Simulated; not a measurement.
Polarisability of the seaborgium ion Sg3+, [Rn] 5f14 6d3, at imaginary frequency. All-electron calculation, scalar-relativistic Kohn-Sham, LB94 model potential, spin-unpolarised, spherical densities, finite nucleus; Fermi nuclear charge, rms radius 5.97 fm (estimated from 0.836 A^(1/3) + 0.57 fm). Program: a radial shooting solver on a logarithmic mesh with Libxc functionals. Response by self-consistent Sternheimer equations with the Hartree and adiabatic LDA kernel, the relativistic mass of each level held fixed and spin-orbit coupling left out.

w (hartree),alpha1(iw) (bohr^3)
0.00266,9.536
0.0143,9.531
0.0360,9.503
0.0697,9.414
0.118,9.200
0.186,8.780
0.280,8.086
0.413,7.125
0.605,5.972
0.892,4.715
1.35,3.438
2.12,2.239
3.59,1.236
6.94,0.5148
17.5,0.1208

Static values: alpha1 = 9.537 bohr^3 (1.413 angstrom^3; uncoupled 15.33). C6 = 64.34, triple-dipole C9 = 398.8 atomic units. One-pole (London) frequency 4 C6 / (3 alpha1^2) = 0.943 hartree, against 1.341 for minus the highest occupied eigenvalue.

The calculation behind this took 2.2 s (wall time) on one thread (processor not recorded).
